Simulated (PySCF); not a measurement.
Several orderings of computed values.

Species are written as SMILES; each is one conformer at its optimised geometry, gas phase, non-relativistic unless stated; the electronic structure was computed with PySCF and density fitting.

The conformers computed, where there is a choice (atom-mapped SMILES and torsion angles):
- `[CH3:1][NH:2][SiH2:3][PH:4][SiH2:5][CH3:6]`: C1–N2–Si3–P4 175°, N2–Si3–P4–Si5 79°, Si3–P4–Si5–C6 -72°
- `[CH2:1]=[CH:2][CH2:3]/[C:4](=[CH:5]\[Cl:6])[CH2:7][CH3:8]`: C1–C2–C3–C4 116°, C2–C3–C4–C5 103°, C3–C4–C7–C8 -82°
- `[CH3:1][C:2](=[O:3])[n:4]1[cH:5][cH:6][n:7][cH:8]1`: C1–C2–N4–C5 0°
- `[F:1][CH2:2][SiH2:3][SiH3:4]`: F1–C2–Si3–Si4 -55°
- `[N:1]#[C:2][CH:3][C:4]1=[CH:5][O:6][C:7](=[O:8])[CH2:9]1`: C2–C3–C4–C5 180°

The conformers of `CC1=CC[C@H](Cl)CC1` and `C=C1CCC[C@H](Cl)C1` aren't listed.

**Question.** Rank by dipole moment, highest first (PBE0/def2-SVPD at GFN2-xTB geometries).
A. `CN[SiH2]P[SiH2]C`
B. `c1c(nc(Cl)cc1F)C`
C. `CC(=O)n1ccnc1`
D. `C=CC/C(=C\Cl)CC`

**Answer.** C (4.02 D), B (2.12 D), D (1.89 D), A (1.47 D).

**Question.** By how much do the two ends of that ranking differ?

**Answer.** By 2.55 D, between `CC(=O)n1ccnc1` and `CN[SiH2]P[SiH2]C`.

**Question.** Rank by HOMO–LUMO gap, highest first (PBE0/def2-SVPD at GFN2-xTB geometries).
A. `N([SiH2]P[SiH2]C)C`
B. `CC(=O)n1ccnc1`
C. `CC1=CC[C@H](Cl)CC1`
D. `Cc1cc(F)cc(Cl)n1`
E. `C=CC/C(=C\Cl)CC`

**Answer.** C (7.30 eV), A (6.87 eV), E (6.69 eV), D (6.52 eV), B (5.74 eV).

**Question.** By how much do the two ends of that ranking differ?

**Answer.** By 1.56 eV, between `CC1=CC[C@H](Cl)CC1` and `CC(=O)n1ccnc1`.

**Question.** Rank by lowest triplet excitation (Tamm–Dancoff), lowest first (TDA PBE0/def2-SVPD at GFN2-xTB geometries).
A. `Cc1cc(F)cc(Cl)n1`
B. `CC(=O)n1ccnc1`
C. `CC1=CC[C@H](Cl)CC1`
D. `CN[SiH2]P[SiH2]C`

**Answer.** B (3.60 eV), A (4.05 eV), C (4.36 eV), D (5.23 eV).

**Question.** Rank by lowest singlet excitation, highest first (TDDFT PBE0/def2-SVPD at GFN2-xTB geometries).
A. `C=CC/C(=C\Cl)CC`
B. `C[SiH2]P[SiH2]NC`
C. `CC(=O)N1C=CN=C1`
D. `C=C1CCC[C@H](Cl)C1`

**Answer.** D (6.62 eV), A (5.94 eV), B (5.59 eV), C (4.83 eV).

**Question.** Give the two extremes of that set as wavelengths.

**Answer.** `CC(=O)n1ccnc1`: 257 nm; `C=C1CCC[C@H](Cl)C1`: 187 nm.

**Question.** Rank by static isotropic polarisability, highest first (PBE0/def2-SVPD at GFN2-xTB geometries).
A. `CN[SiH2]P[SiH2]C`
B. `C=CC/C(=C\Cl)CC`
C. `c1cn(C(C)=O)cn1`
D. `c1(nc(Cl)cc(F)c1)C`

**Answer.** A (115.8 au), B (100.2 au), D (90.5 au), C (72.4 au).

**Question.** By how much do the two ends of that ranking differ?

**Answer.** By 43.4 au, between `CN[SiH2]P[SiH2]C` and `CC(=O)n1ccnc1`.

**Question.** Rank by smallest rotational constant, highest first (GFN2-xTB).
A. `Cc1cc(F)cc(Cl)n1`
B. `N#C[C]1CC=CO1` [radical]
C. `n1(C(C)=O)cncc1`
D. `N#C[CH]C1=COC(=O)C1` [radical]
E. `FC[SiH2][SiH3]`

**Answer.** E (1.856 GHz), B (1.634 GHz), C (1.285 GHz), D (0.808 GHz), A (0.705 GHz).

Time and hardware: 9 timed runs behind this (inputs of 11 to 19 atoms) took 18 s to 2.1 min of wall time each (median 53 s), on one thread of various Arm Neoverse processors (where recorded). Some hosts were shared with other jobs.
